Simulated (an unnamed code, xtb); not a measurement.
**Ligand exchange: CHBrClF + InH3 → CH2BrCl + InH2F**

Species: CHBrClF (bromochlorofluoromethane) `FC(Cl)Br`, singlet; InH3 `[InH3]`, singlet; CH2BrCl (bromochloromethane) `ClCBr`, singlet; InH2F `[F][InH2]`, singlet. The partners trade F for H: C–F and In–H bonds give way to C–H and In–F.

Shapes, held fixed at every level: PBE0-D4/def2-TZVP. Programs: unnamed code, xtb 6.7.1. The zero-point and thermal change to 298 K, harmonic and unscaled (PBE0-D4/def2-TZVP), is +11.4 kJ/mol.

Q: Estimate ΔH(298 K) of this reaction.

A: The highest level, CCSD(T)/def2-TZVPP, gives ΔH(298 K) = -146.9 kJ/mol; the levels span -176.1 to -137.3. The column of differences is taken from that level and isn't an error. No measured value is set beside it here. For atoms past krypton def2 sets carry core potentials with scalar relativity. Relativity is left out for Br. Outer-core shells of Br, In are correlated in most correlated rows, in sets that cover them unevenly.

| level | kind | ΔH(298 K) (kJ/mol) | less CCSD(T)/def2-TZVPP |
| --- | --- | --- | --- |
| GFN2-xTB | semi-empirical | -176.1 | -29.2 |
| HF/def2-SVP | Hartree–Fock | -139.0 | +7.9 |
| BHLYP-D4/def2-TZVPP | global hybrid | -148.8 | -1.9 |
| wB97M-V/def2-TZVPP | range-separated hybrid | -142.1 | +4.8 |
| wB97X-V/def2-TZVPP | range-separated hybrid | -144.2 | +2.7 |
| MP2/def2-SVP | perturbation theory | -144.7 | +2.2 |
| MP2/def2-TZVPP | perturbation theory | -155.9 | -9.0 |
| CCSD/def2-SVP | coupled cluster or CI | -137.3 | +9.6 |
| CCSD(T)/def2-TZVPP | coupled cluster or CI | -146.9 | 0.0 |

Time and hardware: 38 timed runs behind this, on 1 to 4 threads of various AMD EPYC, Arm Neoverse and Intel Xeon processors (where recorded). Of these: PBE0-D4/def2-TZVP vibrational analysis in the unnamed code (4 runs, 4 to 5 atoms), 15 to 66 s each on 2 to 4 threads. Each time covers all that its run computed. Some hosts were shared, and the unnamed code was a development build.
